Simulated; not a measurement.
Reactions of CH₅ClSi, SMILES `C[SiH2]Cl`.

Gas-phase electronic energies from the program, PBE0-D4/def2-TZVP geometries. CBS: MP2 limit from def2 TZ/QZ plus the TZ coupled-cluster correction, frozen cores. This one scheme is used for every species, atoms too. Functionals use def2-TZVPP. B3LYP here is the variant with VWN-RPA as its local correlation; programs differ in this. No spin–orbit coupling; open shells (•) take unrestricted orbitals. For Ge outer-core shells are correlated without core-valence functions, so the limit isn't a true one: a few kJ/mol of doubt a bond, and 10 to 20 or more in all where bonds break to atoms. Scalar relativity is left out up to krypton. Each species was taken in one conformer, which may not be the lowest.

| reaction | B3LYP-D4 (eV) | HF/CBS(def2) (eV) | ωB97X-V (eV) | r2SCAN-D4 (eV) | CCSD(T)/CBS(def2) (eV) |
| --- | --- | --- | --- | --- | --- |
| `C[SiH2]Cl` + `C=NBC` → `C=N[SiH2]C` + `CBCl` | 0.82 | 0.62 | 0.73 | 0.84 | 0.73 |
| `C[SiH2]Cl` + `F[BH][GeH2][SH]` → `FB[SiH2]Cl` + `[CH3][GeH2][SH]` | 0.31 | 0.27 | 0.28 | 0.33 | 0.31 |
| `C[SiH2]Cl` + `CCS` → `CCS[SiH2]C` + HCl | 0.44 | 0.64 | 0.46 | 0.44 | 0.43 |
| `C[SiH2]Cl` + `N[SiH](O)S[SiH3]` → `C[SiH2]S[SiH3]` + `N[SiH](O)Cl` | -0.04 | -0.05 | -0.04 | -0.05 | -0.05 |
| `C[SiH2]Cl` + `PS` → `C[SiH2]SP` + HCl | 0.39 | 0.58 | 0.42 | 0.40 | 0.38 |
| `C[SiH2]Cl` + `C#CC` → `CC#C[SiH2]Cl` + CH₄ | -0.47 | -0.45 | -0.41 | -0.48 | -0.44 |
| `C[SiH2]Cl` + `CC(O)Cl` → `COC(C)Cl` + `[SiH3]Cl` | 0.84 | 0.79 | 0.85 | 0.91 | 0.90 |
| `C[SiH2]Cl` + `[OH]`• → `C[SiH]Cl`• + H₂O | -1.17 | -0.43 | -1.09 | -1.24 | -1.23 |
| `C[SiH2]Cl` + H• → `[CH2][SiH2]Cl`• + H₂ | -0.14 | -0.10 | 0.04 | -0.14 | -0.03 |
| `C[SiH2]Cl` + `O[CH]([AlH2])[SiH3]` → `C[C](O)([AlH2])[SiH3]` + `[SiH3]Cl` | 0.52 | 0.57 | 0.51 | 0.55 | 0.52 |

Largest T1 diagnostic: 0.014, for `C=NBC`.

Wall-clock times of runs on species here (2 to 15 atoms): PBE0-D4/def2-TZVPP single point (28 runs), 0.05 to 5.5 s each on 2 to 4 threads, plus one NVIDIA H100 GPU for one of the runs; PBE0-D4/def2-TZVP vibrational analysis (26 runs), 0.15 s to 3.5 min each on 2 to 4 threads. They ran on various AMD EPYC, Arm Neoverse and Intel Xeon processors (where recorded). Some hosts and some GPUs were shared, so the times are rough. The program was a development build.
